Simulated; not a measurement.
## Abstraction of Br: GeH2(CH3)Br + SiH(CH3)2 → GeH2(CH3) + SiH(CH3)2Br

Species: GeH2(CH3)Br, singlet; SiH(CH3)2, doublet; GeH2(CH3), doublet; SiH(CH3)2Br, singlet. A radical takes Br: the energy is the difference in strength between the Ge–Br bond broken and the Si–Br bond made.

Shapes, held fixed at every level: PBE0-D4/def2-TZVP. Programs: an electronic-structure code. The zero-point and thermal change to 298 K, harmonic and unscaled (PBE0-D4/def2-TZVP), is -0.5 kJ/mol.

**Question.** Estimate ΔH(298 K) of this reaction.

**Answer.** The highest level, CCSD(T)/def2-TZVPP, gives ΔH(298 K) = -46.5 kJ/mol; the levels span -59.5 to -43.5. The column of differences is taken from that level and isn't an error. No measured value is set beside it here. Open shells run unrestricted unless RO is named. Relativity is left out for Br, Ge unless named. Correlated rows may include outer-core shells of Br, Ge, which these sets cover unevenly.

```json
{"level": "PBE-D4/def2-TZVPP", "kind": "GGA", "ΔH(298 K) (kJ/mol)": "-43.5", "less CCSD(T)/def2-TZVPP": "+3.0"}
{"level": "B3LYP-D4/def2-TZVPP", "kind": "global hybrid", "ΔH(298 K) (kJ/mol)": "-47.4", "less CCSD(T)/def2-TZVPP": "-0.9"}
{"level": "PBE0-D4/def2-TZVPP", "kind": "global hybrid", "ΔH(298 K) (kJ/mol)": "-45.3", "less CCSD(T)/def2-TZVPP": "+1.2"}
{"level": "wB97M-V/def2-TZVPP", "kind": "range-separated hybrid", "ΔH(298 K) (kJ/mol)": "-59.5", "less CCSD(T)/def2-TZVPP": "-13.0"}
{"level": "B2PLYP/def2-TZVPP", "kind": "double hybrid", "ΔH(298 K) (kJ/mol)": "-47.0", "less CCSD(T)/def2-TZVPP": "-0.5"}
{"level": "MP2/def2-TZVPP", "kind": "perturbation theory", "ΔH(298 K) (kJ/mol)": "-48.7", "less CCSD(T)/def2-TZVPP": "-2.2"}
{"level": "CCSD/def2-TZVPP", "kind": "coupled cluster or CI", "ΔH(298 K) (kJ/mol)": "-46.4", "less CCSD(T)/def2-TZVPP": "+0.1"}
{"level": "CCSD(T)/def2-TZVPP", "kind": "coupled cluster or CI", "ΔH(298 K) (kJ/mol)": "-46.5", "less CCSD(T)/def2-TZVPP": "0.0"}
```

Timing: 28 timed runs behind this (inputs of 7 to 11 atoms) took 1.7 s to 11 min of wall time each (median 5.3 s), on 2 to 4 threads of Arm Neoverse V2 or Intel Xeon at 2.6 GHz (where recorded). For example: PBE-D4/def2-TZVPP single point (4 runs), 1.7 to 3.9 s each; B3LYP-D4/def2-TZVPP single point (4 runs), 3 to 6 s each; wB97M-V/def2-TZVPP single point (4 runs), 8.5 to 17 s each; PBE0-D4/def2-TZVP vibrational analysis (4 runs), 59 s to 2.1 min each. The times give a sense of scale, and aren't a controlled comparison. Some hosts were shared, so the times are rough. The program was a development build.
